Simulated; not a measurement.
Results of a calculation; reference values are marked as such.
Q: Coherent X-ray form factor from a spherical all-electron density. Level of theory: Dirac Kohn-Sham, LB94 model potential, spin-unpolarised, spherical densities, finite nucleus; Fermi nuclear charge, rms radius of each element as measured or else 0.836 A^(1/3) + 0.57 fm (a radial shooting solver on a logarithmic mesh with Libxc functionals).

| sin(theta)/lambda (1/angstrom) | f0 (electrons) |
|---|---|
| 0.05 | 91.232 |
| 0.1 | 89.042 |
| 0.15 | 85.730 |
| 0.2 | 81.700 |
| 0.25 | 77.353 |
| 0.3 | 73.015 |
| 0.4 | 65.098 |
| 0.5 | 58.527 |
| 0.6 | 53.092 |
| 0.8 | 44.491 |
| 1 | 37.943 |
| 1.25 | 31.647 |
| 1.5 | 26.637 |
| 2 | 19.368 |

The species is in the configuration that NIST lists as its ground one. Which atom or ion scatters so?

A: The berkelium ion Bk5+, [Rn] 5f6. Extrapolating in s^2 from the first two rows gives f0(0) = 92.0, near the electron count 92; among species with that count, the fall with angle is slower the higher Z, and the table is that of Z = 97; from so few rows the species is fixed only to a neighbour or two.

The run behind this needed 0.25 s of wall time on one thread (processor not recorded).
